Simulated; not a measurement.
Values are calculated unless marked as measured or tabulated.
Task: Ds, configuration [Rn] 5f14 6d9 7s1 (a chosen configuration; the ground configuration is not known). Code: a radial shooting solver on a logarithmic mesh with Libxc functionals. Model: scalar-relativistic Kohn-Sham, HCTH/407, spin-unpolarised, spherical densities, finite nucleus; Fermi nuclear charge, rms radius 6.05 fm (estimated from 0.836 A^(1/3) + 0.57 fm). Some entries of the table are withheld. Estimate them.

| orbital | occ. | eigenvalue (Ry) | <r^2> (bohr^2) | <r> (bohr) |
|---|---|---|---|---|
| 1s | 2 | -13440.18 | 0.0001501 | 0.01016 |
| 2s | 2 | -2712.693 | 0.002186 | 0.04263 |
| 2p | 6 | -2066.034 | 0.002232 | 0.04255 |
| 3s | 2 | -723.2512 | 0.01419 | 0.1111 |
| 3p | 6 | -550.1914 | 0.01679 | 0.1201 |
| 3d | 10 | -440.8628 | 0.01430 | 0.1107 |
| 4s | 2 | -204.0686 | 0.06343 | 0.2370 |
| 4p | 6 | -147.9805 | (1) | 0.2646 |
| 4d | 10 | -106.3458 | 0.08564 | 0.2731 |
| 4f | 14 | -67.06743 | 0.07779 | 0.2597 |
| 5s | 2 | -51.58573 | 0.2464 | 0.4694 |
| 5p | 6 | -33.00434 | 0.3287 | 0.5413 |
| 5d | 10 | -17.97977 | (2) | 0.6126 |
| 6s | 2 | -8.74030 | 1.055 | (3) |
| 5f | 14 | -4.19201 | 0.6550 | 0.7488 |
| 6p | 6 | (4) | 1.687 | 1.226 |
| 7s | 1 | -0.58744 | 8.063 | 2.655 |
| 6d | 9 | -0.43370 | 4.424 | 1.926 |

Result: 
(1) 4p <r^2> (bohr^2): 0.07947
(2) 5d <r^2> (bohr^2): 0.4250
(3) 6s <r> (bohr): 0.9727
(4) 6p eigenvalue (Ry): -3.91180

Timing: the calculation behind this took 0.27 s (wall time) on one thread (processor not recorded).
